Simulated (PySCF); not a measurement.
Complete the table, then read it.

| no. | species (SMILES) | atoms | electrons | dipole moment (D) | HOMO energy (eV) | LUMO energy (eV) | smallest rotational constant (GHz) |
| --- | --- | --- | --- | --- | --- | --- | --- |
| 1 | CC[C@H]1CN([SiH3])N=C1C | 23 | 78 | 2.24 | -5.67 | 0.62 | 0.662 |
| 2 | CN(C)C#N | 11 | 38 | 5.00 | ? | 0.95 | 3.038 |
| 3 | C#C[Si@H](C)[SiH2][SiH2][SiH3] | 19 | 86 | 0.51 | -7.77 | -1.00 | ? |
| 4 | CO/C=C(\C)C#N | 14 | 52 | ? | -6.94 | -0.75 | 1.176 |
| 5 | C#Cc1pc(C)pc(F)p1 | 14 | 94 | 2.12 | -7.19 | -3.01 | ? |

Levels: PBE0/pcSseg-1 for dipole moment, HOMO energy and LUMO energy; GFN2-xTB for smallest rotational constant. Geometries: GFN2-xTB. Each SMILES stands for a single optimised conformer of the isolated species, non-relativistic unless stated; the electronic structure was computed with PySCF and density fitting.

Dipoles, sizes and rotational constants follow the conformer. The torsions of the flexible species, by atom-mapped SMILES:
- `[CH:1]#[C:2][Si@H:3]([CH3:4])[SiH2:5][SiH2:6][SiH3:7]`: C2–Si3–Si5–Si6 -169°, Si3–Si5–Si6–Si7 177°
- `[CH3:1][O:2]/[CH:3]=[C:4](\[CH3:5])[C:6]#[N:7]`: C1–O2–C3–C4 180°

The conformers of `CC[C@H]1CN([SiH3])N=C1C` aren't listed.

(1) Row 2: the HOMO energy?

(2) Row 3: the smallest rotational constant?

(3) Row 4: the dipole moment?

(4) Row 5: the smallest rotational constant?

(5) In the completed table, which rows hold the lowest and the highest LUMO energy, and what is the mean?

(6) In the completed table, which rows hold the lowest and the highest smallest rotational constant, and what is the mean?

(7) What is the HOMO–LUMO gap, row by row?

Answers

(1) -6.97 eV.

(2) 0.371 GHz.

(3) 5.28 D.

(4) 0.470 GHz.

(5) Row 5 the lowest (-3.01 eV), row 2 the highest (0.95 eV); the mean over the 5 rows is -0.64 eV.

(6) Row 3 the lowest (0.371 GHz), row 2 the highest (3.038 GHz); the mean over the 5 rows is 1.143 GHz.

(7) row 1: 6.29, row 2: 7.92, row 3: 6.77, row 4: 6.19, row 5: 4.18 eV.

Cost: 5 timed runs behind this (PBE0/pcSseg-1 NMR shielding; inputs of 11 to 23 atoms) needed 5.4 s to 2.9 min of wall time each (median 36 s), on one thread of Arm Neoverse V1 or Arm Neoverse V2 (where recorded). Some hosts were shared with other jobs, which can slow a run.
